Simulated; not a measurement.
Values are calculated unless marked as measured or tabulated.
All-electron atom: the gadolinium ion Gd+ in [Xe] 4f7 5d1 6s1.

Code: a radial shooting solver on a logarithmic mesh with Libxc functionals. Model: Dirac Kohn-Sham, PBEsol, spin-unpolarised, spherical densities, point nucleus; open shells fill j = l - 1/2 first.

Energy parts (eV):
| part | energy |
|---|---|
| total | -306837.99 |
| kinetic | 334628.46 |
| electron-nucleus | -753553.34 |
| Hartree | 118774.83 |
| exchange-correlation | -6687.95 |

Orbitals (lengths in bohr, moments of r in powers of bohr; <r^-3> diverges for s and p1/2; r(90%) holds 90 % of the orbital's charge):
[
 {"orbital": "1s1/2", "occ.": "2", "eigenvalue (eV)": "-50037.04", "<1/r>": "71.65", "<r^-3>": "-", "<r>": "0.02191", "r(90%)": "0.0396"},
 {"orbital": "2s1/2", "occ.": "2", "eigenvalue (eV)": "-8262.696", "<1/r>": "17.09", "<r^-3>": "-", "<r>": "0.09277", "r(90%)": "0.144"},
 {"orbital": "2p1/2", "occ.": "2", "eigenvalue (eV)": "-7846.427", "<1/r>": "17.07", "<r^-3>": "-", "<r>": "0.07747", "r(90%)": "0.128"},
 {"orbital": "2p3/2", "occ.": "4", "eigenvalue (eV)": "-7150.984", "<1/r>": "15.08", "<r^-3>": "9899", "<r>": "0.08431", "r(90%)": "0.137"},
 {"orbital": "3s1/2", "occ.": "2", "eigenvalue (eV)": "-1836.013", "<1/r>": "6.228", "<r^-3>": "-", "<r>": "0.2441", "r(90%)": "0.359"},
 {"orbital": "3p1/2", "occ.": "2", "eigenvalue (eV)": "-1655.647", "<1/r>": "6.144", "<r^-3>": "-", "<r>": "0.2337", "r(90%)": "0.351"},
 {"orbital": "3p3/2", "occ.": "4", "eigenvalue (eV)": "-1513.021", "<1/r>": "5.641", "<r^-3>": "2098", "<r>": "0.2468", "r(90%)": "0.369"},
 {"orbital": "3d3/2", "occ.": "4", "eigenvalue (eV)": "-1201.482", "<1/r>": "5.520", "<r^-3>": "352.5", "<r>": "0.2188", "r(90%)": "0.342"},
 {"orbital": "3d5/2", "occ.": "6", "eigenvalue (eV)": "-1170.399", "<1/r>": "5.395", "<r^-3>": "313.4", "<r>": "0.2229", "r(90%)": "0.347"},
 {"orbital": "4s1/2", "occ.": "2", "eigenvalue (eV)": "-374.3898", "<1/r>": "2.605", "<r^-3>": "-", "<r>": "0.5530", "r(90%)": "0.795"},
 {"orbital": "4p1/2", "occ.": "2", "eigenvalue (eV)": "-304.2085", "<1/r>": "2.499", "<r^-3>": "-", "<r>": "0.5649", "r(90%)": "0.822"},
 {"orbital": "4p3/2", "occ.": "4", "eigenvalue (eV)": "-272.4113", "<1/r>": "2.327", "<r^-3>": "468.5", "<r>": "0.5945", "r(90%)": "0.865"},
 {"orbital": "4d3/2", "occ.": "4", "eigenvalue (eV)": "-156.7956", "<1/r>": "2.110", "<r^-3>": "66.84", "<r>": "0.6304", "r(90%)": "0.947"},
 {"orbital": "4d5/2", "occ.": "6", "eigenvalue (eV)": "-151.0489", "<1/r>": "2.067", "<r^-3>": "58.59", "<r>": "0.6408", "r(90%)": "0.963"},
 {"orbital": "5s1/2", "occ.": "2", "eigenvalue (eV)": "-55.8983", "<1/r>": "1.001", "<r^-3>": "-", "<r>": "1.334", "r(90%)": "1.92"},
 {"orbital": "5p1/2", "occ.": "2", "eigenvalue (eV)": "-36.5805", "<1/r>": "0.8835", "<r^-3>": "-", "<r>": "1.495", "r(90%)": "2.19"},
 {"orbital": "5p3/2", "occ.": "4", "eigenvalue (eV)": "-32.2118", "<1/r>": "0.8223", "<r^-3>": "63.38", "<r>": "1.590", "r(90%)": "2.33"},
 {"orbital": "4f5/2", "occ.": "6", "eigenvalue (eV)": "-15.2151", "<1/r>": "1.530", "<r^-3>": "8.241", "<r>": "0.8606", "r(90%)": "1.48"},
 {"orbital": "4f7/2", "occ.": "1", "eigenvalue (eV)": "-14.4618", "<1/r>": "1.511", "<r^-3>": "7.939", "<r>": "0.8734", "r(90%)": "1.50"},
 {"orbital": "6s1/2", "occ.": "1", "eigenvalue (eV)": "-9.2630", "<1/r>": "0.3453", "<r^-3>": "-", "<r>": "3.651", "r(90%)": "5.29"},
 {"orbital": "5d3/2", "occ.": "1", "eigenvalue (eV)": "-8.5612", "<1/r>": "0.5172", "<r^-3>": "3.757", "<r>": "2.524", "r(90%)": "3.99"},
 {"orbital": "5d5/2", "occ.": "0", "eigenvalue (eV)": "-8.2487", "<1/r>": "0.5033", "<r^-3>": "3.202", "<r>": "2.590", "r(90%)": "4.10"},
 {"orbital": "6p1/2", "occ.": "0", "eigenvalue (eV)": "-5.9744", "<1/r>": "0.2780", "<r^-3>": "-", "<r>": "4.499", "r(90%)": "6.57"},
 {"orbital": "6p3/2", "occ.": "0", "eigenvalue (eV)": "-5.5703", "<1/r>": "0.2637", "<r^-3>": "5.987", "<r>": "4.735", "r(90%)": "6.90"}
]

The highest occupied level is 5d3/2 at -8.561 eV. The density falls to 0.001 e/bohr^3 at r = 4.58 bohr. Summed over all electrons, <r^2> = 58.91 bohr^2, which gives a Langevin (diamagnetic) susceptibility term of -46.7 x 10^-6 cm^3/mol. For comparison, the ionisation energy in NIST's Atomic Spectra Database is 12.08 eV (semi-empirical). In exact Kohn-Sham theory the highest level is minus the ionisation energy, but local and semilocal functionals leave it too shallow, through self-interaction and a potential that decays too fast; potentials with the right tail come closer.

Beside tabulated values, note that spin-unpolarised runs miss the spin-polarisation part of the exchange energy of open shells.

Time and hardware: the calculation behind this took 0.28 s on one thread (processor not recorded).
